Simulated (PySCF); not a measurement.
Isomers of C4H9NO2, one GFN2-xTB conformer each. Single-point energies are computed at PBE0/pcSseg-1 (PySCF, gas phase, no added dispersion term), electronic only.

Problem. Rank them by PBE0/pcSseg-1 energy, lowest first (kcal/mol).
A. `[CH2:1]=[N:2][CH2:3][O:4][CH2:5][O:6][CH3:7]` with C1–N2–C3–O4 -7°, N2–C3–O4–C5 -87°, C3–O4–C5–O6 -69°, O4–C5–O6–C7 -66°
B. `[CH3:1][CH2:2][O:3][CH2:4][C:5]([NH2:6])=[O:7]` with C1–C2–O3–C4 180°, C2–O3–C4–C5 180°, O3–C4–C5–N6 0°, C4–C5–N6–H 0° and 180°
C. `[CH3:1][NH:2][C:3](=[O:4])[CH2:5][O:6][CH3:7]` with C1–N2–C3–O4 1°, N2–C3–C5–O6 -27°, C3–C5–O6–C7 -77°
D. `[CH3:1][CH2:2][CH2:3][CH2:4][N+:5](=[O:6])[O-:7]` with C1–C2–C3–C4 60°, C2–C3–C4–N5 60°, C3–C4–N5–O6 -119°
E. `CC(C)(C)[N+]([O-])=O`

Solution. B (0.0), C (7.2), A (43.7), E (54.7), D (59.7).

As drawn, the lowest has an N–H bond, which the highest lacks; the highest has an N–O linkage, which the lowest lacks. GFN2-xTB itself gives, in the same order: 1.0, 0.0, 25.3, 49.1, 54.6. GFN2-xTB puts CNC(=O)COC lowest instead; measured from each level's own lowest isomer, the values differ by up to 18.4 kcal/mol (C=NCOCOC: 25.3 against 43.7).

Problem. Which frontier levels, dipoles and rotational constants go with these structures?

Solution. 
```json
{"SMILES": "CCOCC(N)=O", "HOMO (eV, PBE0/pcSseg-1)": "-7.27", "LUMO (eV)": "1.02", "dipole (D)": "3.90", "A, B, C (MHz)": "7796, 1220, 1077"}
{"SMILES": "CNC(=O)COC", "HOMO (eV, PBE0/pcSseg-1)": "-7.03", "LUMO (eV)": "0.80", "dipole (D)": "3.06", "A, B, C (MHz)": "4252, 1799, 1466"}
{"SMILES": "C=NCOCOC", "HOMO (eV, PBE0/pcSseg-1)": "-7.28", "LUMO (eV)": "-0.21", "dipole (D)": "1.58", "A, B, C (MHz)": "7611, 1360, 1296"}
{"SMILES": "CC(C)(C)[N+](=O)[O-]", "HOMO (eV, PBE0/pcSseg-1)": "-8.43", "LUMO (eV)": "-1.54", "dipole (D)": "3.77", "A, B, C (MHz)": "3416, 2585, 2173"}
{"SMILES": "CCCC[N+](=O)[O-]", "HOMO (eV, PBE0/pcSseg-1)": "-8.54", "LUMO (eV)": "-1.70", "dipole (D)": "3.67", "A, B, C (MHz)": "4365, 1827, 1592"}
```

Timing: 5 timed runs behind this (PBE0/pcSseg-1 NMR shielding; inputs of 16 atoms) needed 15 to 26 s of wall time each (median 18 s), on one thread of Arm Neoverse V1 (where recorded). Some hosts were shared with other jobs.
